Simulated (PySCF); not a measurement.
## Computed structure and properties of [OsO2(CN)2]2+

System: [OsO2(CN)2]2+ (singlet; a saddle point, relaxed within its symmetry); start: displaced along the imaginary mode (Cs). Method: PySCF 2.14.0, RKS B3LYP, Os def2-SVP with ECP60, O def2-SVP, C def2-SVP, N def2-SVP; non-relativistic Hamiltonian with scalar-relativistic core potentials where named; density fitting; no spin-orbit coupling.

Input of the relaxation:

```python
mol = gto.M(atom='''
Os     0.18857     0.24968    -0.00000
O      1.81200    -0.10344     0.00000
O      0.08427     1.90073    -0.00000
C     -1.95420    -1.11807     0.00000
N     -2.15807     0.04743    -0.00000
C     -1.08404    -2.22685     0.00000
N      0.01074    -2.65672     0.00000''',
    basis={'Os': 'def2-SVP', 'O': 'def2-SVP', 'C': 'def2-SVP', 'N': 'def2-SVP'},
    ecp={'Os': 'def2-SVP'},
    charge=2, spin=0)
mf = dft.RKS(mol, xc='B3LYP')
mf.grids.atom_grid = (50, 194)
mf = mf.density_fit()  # fitting sets: Os def2-universal-JKFIT, O def2-universal-JKFIT, C def2-universal-JKFIT, N def2-universal-JKFIT
mf.conv_tol = 1e-08; mf.max_cycle = 55
mf.kernel(dm0)  # dm0: converged density of the start geometry
# quasi-Newton relaxation in Cartesian coordinates to a largest gradient under 0.00045 Eh/bohr, steps kept in the point group
```

Run from Python with OMP_NUM_THREADS=2; the lines above give its settings. Where DIIS fails, smearing, a level shift and second-order steps follow.
It took 2.5 min on 2 threads of Arm Neoverse V2, on a shared host, from the converged density of the start.

Course of the relaxation:

```csv
step,energy above end (eV),largest force component within the symmetry (eV/Å)
0,3.2881,1.133
1,3.2273,0.910
2,2.9526,1.606
3,2.5244,2.018
4,1.9891,1.944
5,1.3761,1.997
6,1.3493,6.024
7,1.0612,2.148
36,0.0002,0.033
37,0.0001,0.044
38,0.0000,0.046
39,0.0000,0.042
40,0.0000,0.027
41,0.0000,0.016
```
(The steps between are left out.)

Relaxed geometry (C2v):

```xyz
7

Os    0.3849    1.1946    0.0000
O     2.0173    1.4691    0.0000
O    -0.4466    2.6260    0.0000
C    -0.9713   -1.6862    0.0000
N    -0.4671   -0.6223    0.0000
C    -1.5558   -2.9141    0.0000
N    -2.0621   -3.9743    0.0000
```

```csv
contact,Å
Os1–O2 (O),1.655
Os1–O3 (O),1.655
Os1–N5 (CN),2.007
Os1–C6 (CN),4.544
```

On relaxing from the template, bonds within or between ligands changed, so the formula names the start rather than the bonding at the end.

On the finer grid (75, 302):

```yaml
HOMO: -20.23 eV
LUMO: -17.87 eV
Dipole_about_the_centre_of_mass: 9.20 D
Set_of_Mulliken_populations_of_Os1_outside_the_core_potential: s 2.70, p 6.19, d 5.55, f 0.13
D3_BJ_dispersion_energy_not_in_the_energies: -0.321 eV
```

```tsv
atom	Mulliken (e)	Löwdin (e)	spin (e)
Os1	1.43	0.76	0.00
O2	0.01	0.23	0.00
O3	0.01	0.23	0.00
C4	0.12	0.36	0.00
N5	0.08	0.02	0.00
C6	-0.29	0.03	0.00
N7	0.63	0.36	0.00
```

On the grid (50, 194), as all that follows. Harmonic modes: 1 unstable, so a saddle point once the symmetry is let go (counted below −25 cm⁻¹); lowest -120 cm⁻¹ (negative: unstable), highest 2372 cm⁻¹, zero-point energy 0.658 eV.

Rigid scan of O along the line from its metal, all other atoms held (where the atom bridges, its other bond changes as well):

| distance to O2 (Å) | energy (eV) |
| --- | --- |
| 1.36 | 5.041 |
| 1.46 | 1.809 |
| 1.56 | 0.368 |
| 1.66 | 0.000 |
| 1.76 | 0.249 |
| 1.86 | 0.827 |
| 1.96 | 1.555 |
| 2.11 | 2.704 |

Taking off one CN (charge -1, singlet; the rest: singlet) in vacuum, both parts rigid, costs 29.62 eV; the small basis without counterpoise inflates it. Most of it is the attraction of opposite charges; other ways to part are cheaper, and one spin state was tried for the rest.

Rigid scan of CN along the line from its metal, all other atoms held (where the atom bridges, its other bond changes as well):

(distance to C4 (Å), energy (eV)): (2.88, 2.772), (2.98, 1.254), (3.08, 0.330), (3.18, 0.000), (3.28, 0.404), (3.38, 1.845)

One start shape was tried, so this needn't be the lowest isomer.
